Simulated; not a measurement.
Input and output for C₄H₆Te (`C=C[Te]C=C`).

```yaml
crystal:
  periodic: [false, false, false]
  atoms:
    - {symbol: C, position_ang: [0.996321, 2.636959, -0.095524]}
    - {symbol: C, position_ang: [0.443457, 1.360378, -0.284632]}
    - {symbol: Te, position_ang: [0.780101, -0.278054, 1.023905]}
    - {symbol: C, position_ang: [-0.592611, -1.342283, -0.158783]}
    - {symbol: C, position_ang: [-0.887101, -2.991488, 0.207408]}
    - {symbol: H, position_ang: [1.815406, 2.985698, 0.911409]}
    - {symbol: H, position_ang: [0.828899, 3.519335, -0.719496]}
    - {symbol: H, position_ang: [-0.312600, 1.366102, -0.963699]}
    - {symbol: H, position_ang: [-0.849933, -0.946667, -0.850945]}
    - {symbol: H, position_ang: [-1.607610, -3.265741, -0.389299]}
    - {symbol: H, position_ang: [-0.403363, -3.337887, 1.160102]}
basis:
  gaussian: {orbitals: def2-TZVPP, fitting: {mean_field: def2-universal-jkfit}, nuclear_model: gaussian}
hamiltonian: {xc: {name: HSE06}, dispersion: d4}
```

```sh
$ dft run in.yaml --threads 4 --pin off --events-out ev --progress --plain --max-ram 10444MiB
```

Shortened log:

```
Functional definition: HSE06
626 factors; integrals over basis functions are off by at most 1.1e0 eV
626 factors; integrals over basis functions are off by at most 1.8e-7 eV
mean field evaluation 1: about -11500.6246 eV, gradient 9.4e1 eV
mean field evaluation 2: about -11333.3951 eV, gradient 2.0e2 eV
mean field evaluation 4: about -11524.8831 eV, gradient 3.5e1 eV
mean field evaluation 8: about -11527.8606 eV, gradient 3.2e-1 eV
mean field evaluation 16: about -11527.8581 eV, gradient 8.9e-4 eV
mean field -11527.85811405 eV, -423.6409718286 hartree, gradient 3.3e-5 eV, S^2 0.000000; 0 other end points of the search recorded, 0 dependent functions left out
reference -11527.85815872 eV, -423.6409734701 hartree; 27, 27 occupied and 231, 231 virtual orbitals, 626 factors
Total energy: -11528.06374210 eV, -423.6485285199 hartree
```

Run time 3.5 s (4 threads of an Arm Neoverse V1 on a shared host); peak host memory 0.66 GiB.
